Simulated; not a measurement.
Reactions of `OC[SiH2]F`.

Isolated molecules relaxed with PBE0-D4/def2-TZVP; ΔE leaves out vibrations. CCSD(T)/CBS adds triple-zeta CCSD(T) − MP2 to the extrapolated MP2 energy (def2 sets, frozen cores). This one scheme is used for every species. def2 core potentials past Kr. For Br, Te outer-core shells are correlated without core-valence functions, which leaves a few kJ/mol of doubt a bond. Scalar relativity is left out up to krypton. One conformer a species, not always the lowest.

(1) Order these by ΔE at CCSD(T)/CBS, lowest first. (Estimate.)
A. `OC[SiH2]F` + `O[SiH2]S` → `O[SiH2]S[SiH2]F` + CH₃OH
B. `OC[SiH2]F` + H₂Te → `OC[SiH2][TeH]` + H–F
C. `OC[SiH2]F` → `OCF` + `[SiH2]`
D. `OC[SiH2]F` + NH₃ → `N[SiH2]CO` + H–F
E. `OC[SiH2]F` → `OC(F)[SiH3]`
F. `OC[SiH2]F` + H₂S → `F[SiH2]CS` + H₂O
G. `OC[SiH2]F` + H₂ → `C[SiH2]F` + H₂O
H. `OC[SiH2]F` + HBr → `OC[SiH2]Br` + H–F

Largest T1 diagnostic: 0.014, for `[SiH2]`.

Answers

(1) G (-143.7 kJ/mol), A (-84.4 kJ/mol), F (-63.6 kJ/mol), H (+29.2 kJ/mol), B (+69.1 kJ/mol), D (+80.3 kJ/mol), E (+190.3 kJ/mol), C (+394.7 kJ/mol).

Wall-clock times of runs on species here (2 to 11 atoms): PBE0-D4/def2-TZVP relaxation (19 runs), 0.15 to 56 s each; PBE0-D4/def2-TZVP vibrational analysis (18 runs), 0.15 s to 3.1 min each. They ran on 2 to 4 threads of various AMD EPYC and Arm Neoverse processors (where recorded). Some hosts were shared, so the times are rough. The program was a development build.
